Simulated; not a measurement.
BeMe(NMe2) (C₃H₉BeN). The state is a singlet with charge 0. Geometry PBE-D4/def2-SVP; atoms count from 1.

Cartesian coordinates in Å:
```
Be 0.574 -0.600 -0.483
C 1.581 -1.665 -1.311
H 1.777 -1.359 -2.362
H 1.155 -2.693 -1.352
H 2.574 -1.767 -0.819
N -0.334 0.355 0.273
C -1.779 0.229 0.306
C 0.152 1.488 1.037
H -2.166 0.095 1.346
H -2.118 -0.647 -0.286
H -2.289 1.130 -0.114
H 1.260 1.555 0.993
H -0.254 2.457 0.657
H -0.133 1.421 2.116
```

(1) Estimate the Mulliken populations from the PBE0/def2-TZVP orbitals of the program.

(2) And the Mayer bond orders between heavy atoms (over 0.3)?

## Answers

(1) 
| atom | charge (e) |
| --- | --- |
| Be1 | 0.17 |
| C2 | -0.53 |
| H3 | 0.13 |
| H4 | 0.12 |
| H5 | 0.12 |
| N6 | -0.04 |
| C7 | -0.33 |
| C8 | -0.33 |
| H9 | 0.11 |
| H10 | 0.12 |
| H11 | 0.11 |
| H12 | 0.12 |
| H13 | 0.11 |
| H14 | 0.11 |
Mulliken values depend strongly on the basis.

(2) Be1–C2 0.97 (1.68 Å); Be1–N6 1.38 (1.52 Å); N6–C7 0.98 (1.45 Å); N6–C8 0.98 (1.45 Å).
